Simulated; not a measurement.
Basis-set series for C$_{2}$H$_{6}$BFSe, SMILES `C[Se]B(C)F`. The species carries charge 0 and has multiplicity 1. The geometry is a stationary point of PBE0-D4/def2-TZVP. It is one conformer, not always the lowest.

```tsv
functional	basis	functions	energy (Eh)	HOMO (eV)	LUMO (eV)
PBE0-D4	def2-SVP	118	-2605.21046	-6.88	-0.04
PBE0-D4	def2-TZVPP	256	-2605.74031	-6.98	-0.22
ωB97M-V	def2-SVP	118	-2605.48894	-9.00	2.03
ωB97M-V	def2-TZVPP	256	-2606.02701	-9.12	1.77
```

Problem. Give the rows for def2-QZVPP. (An estimate is asked.)

Solution. The calculation gave: 
| functional | basis | functions | energy (Eh) | HOMO (eV) | LUMO (eV) |
| --- | --- | --- | --- | --- | --- |
| PBE0-D4 | def2-QZVPP | 497 | -2605.80194 | -7.00 | -0.26 |
| ωB97M-V | def2-QZVPP | 497 | -2606.08653 | -9.13 | 1.42 |

Positive LUMOs are unbound and depend on the basis. Scalar relativity is left out up to krypton.

Results of the Gaussian-basis code of the program.

Wall times of runs on this molecule (11 atoms): PBE0-D4/def2-SVP single point, 2.4 s; B97M-V/def2-TZVPP single point, 18 s; wB97M-V/def2-TZVPP single point, 22 s; PBE0-D4/def2-TZVP vibrational analysis, 5.4 min. They ran on 4 threads (processor not recorded). The program was a development build.
